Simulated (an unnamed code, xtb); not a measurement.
One start relaxed at several levels (xtb for GFN2-xTB, else the unnamed code in def2-TZVPD with def2 ECPs; the unnamed code runs restricted): [HfH3(OH)2]−, start shape: square pyramidal, O at the apex, trans H/H, H/O.

```xyz
8

Hf    -0.1260    -0.5154    -0.1177
O      0.6022     1.0283     1.5071
H      0.7753     0.6500     2.3834
O     -0.3990     0.8594    -2.0120
H     -0.1904     1.7963    -1.8720
H     -2.1262    -0.4502     0.1096
H     -0.1514    -2.2391     0.9241
H      1.6155    -1.1291    -0.9224
```
Charge -1, spin multiplicity 1.

The start has about Cs symmetry, which a relaxation tends to keep; saddle points are then followed down their imaginary modes, and whether a run stops on one can hang on numerical noise. Bonds are judged by distance (1.2 times the sum of covalent radii, 1.32 for bridging hydrogen, 1.5 where pieces are held stiffly; atoms across a flat four-ring of two O, N, S or halogen bridges, and doubly bridged s-block atoms, are not joined).

| level | first stationary point | lowering from it (kcal/mol) | final structure | point group | Hf–O bonds (Å) | O–H bonds (Å) | Hf–H bonds (Å) | lowest mode (cm⁻¹) | rough cost (core-s, shared machine) |
|---|---|---|---|---|---|---|---|---|---|
| GFN2-xTB | first-order saddle, 80i cm⁻¹ | 0.6 | one hydroxyl H, still bound to its O, leans close enough to Hf to count as a fourth Hf–H bond (the longest); centre by that count six-coordinate with largest angles of 169° and 126°, trans H/O (bonds: 2 Hf–O, 4 H–Hf, 2 H–O) | Cs | 2.012 to 2.055 | 0.962 to 0.963 | 1.903 to 2.400 | 87 | - |
| PBE-D3(BJ) | minimum | 0.0 | … | … | … | … | … | 99 | 200 |

### Question
Estimate the withheld PBE-D3(BJ) entries.

### Answer

- PBE-D3(BJ), final structure: same bonds, five-coordinate with largest angles of 141° and 137°
- PBE-D3(BJ), point group: C1
- PBE-D3(BJ), Hf–O bonds (Å): 1.997 to 2.015
- PBE-D3(BJ), O–H bonds (Å): 0.967 to 0.969
- PBE-D3(BJ), Hf–H bonds (Å): 1.927 to 1.950

Spin–orbit coupling is left out, which matters for heavy atoms.
GFN2-xTB: Another start of this set ends 4.45 kcal/mol lower at this level (trigonal bipyramidal, trans O/O; C2v).
PBE-D3(BJ): Another start of this set ends 1.08 kcal/mol lower at this level (distorted trigonal bipyramidal, trans O/O; that end against this one: sorted bond angles differing by up to 49°; H–O–Hf–O torsions 0° against 11/124°; C2v).
